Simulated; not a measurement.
Values are calculated unless marked as measured or tabulated.
All-electron atom: Ra77+ in [Ne] 3s1.

Code: a radial shooting solver on a logarithmic mesh with Libxc functionals. Model: Dirac Kohn-Sham, exchange-only PBE, spin-unpolarised, spherical densities, finite nucleus; Fermi nuclear charge, rms radius 5.7211 fm.

Energy parts (Ry):
part                   energy
total             -33573.9083
kinetic            42282.3107
electron-nucleus  -77710.7678
Hartree             2213.9475
exchange            -359.3987

Orbitals (lengths in bohr, moments of r in powers of bohr):
| orbital | occ. | eigenvalue (Ry) | <r^2> | small-component weight |
|---|---|---|---|---|
| 1s1/2 | 2 | -8199.350 | 0.0002959 | 1.15e-01 |
| 2s1/2 | 2 | -1932.118 | 0.004272 | 2.75e-02 |
| 2p1/2 | 2 | -1889.632 | 0.002955 | 2.75e-02 |
| 2p3/2 | 4 | -1656.295 | 0.004051 | 2.39e-02 |
| 3s1/2 | 1 | -796.6077 | 0.02403 | 1.11e-02 |

The highest occupied level is 3s1/2 at -10838.4 eV. Summed over all electrons, <r^2> = 0.05528 bohr^2, which gives a Langevin (diamagnetic) susceptibility term of -0.0438 x 10^-6 cm^3/mol.

The run behind this took 0.03 s of wall time on one thread (processor not recorded).
